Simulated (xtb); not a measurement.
C₃H₇, doublet, geometry from GFN2-xTB, not relaxed again with GFN0-xTB.

Here is a job for xtb.
```
$ xtb mol.xyz --gfn 0 --uhf 1 --hess --json

# file mol.xyz
10

C     -0.08073437     0.51425383     0.00202403
C      0.04477701    -0.19753283     1.29093157
C      0.04445320    -0.18802225    -1.29225504
H     -0.46360008     1.52072873     0.00525132
H      0.40419944     0.47041680     2.07407067
H      0.43018374     0.47888266    -2.06403124
H     -0.92265236    -0.59238384     1.63168364
H      0.72527311    -1.04407116     1.20462375
H      0.70335913    -1.05117986    -1.20587517
H     -0.92773804    -0.55458579    -1.64992641
```

Q: What is the computed zero-point energy (GFN0-xTB (xtb 6.7.1))?

A: 54.1 kcal/mol, from the 22 real modes only. Two modes are imaginary at this geometry and are left out.

Q: Predict the partial charges in atom order from GFN0-xTB.

A: C1 -0.12, C2 -0.29, C3 -0.29, H4 0.10, H5 0.10, H6 0.10, H7 0.10, H8 0.11, H9 0.11, H10 0.10

Q: Give the harmonic frequencies (imaginary ones negative) at the level GFN0-xTB.

A: -124, -78, 280, 351, 890, 898, 917, 977, 1104, 1118, 1274, 1358, 1365, 1425, 1427, 1435, 1436, 2981, 2984, 3098, 3100, 3121, 3124, 3194 cm⁻¹. The geometry isn't a stationary point of GFN0-xTB, so the two imaginary modes don't show that the relaxed radical is a saddle point.

Q: What total energy does GFN0-xTB give?

A: -10.1750 Eh
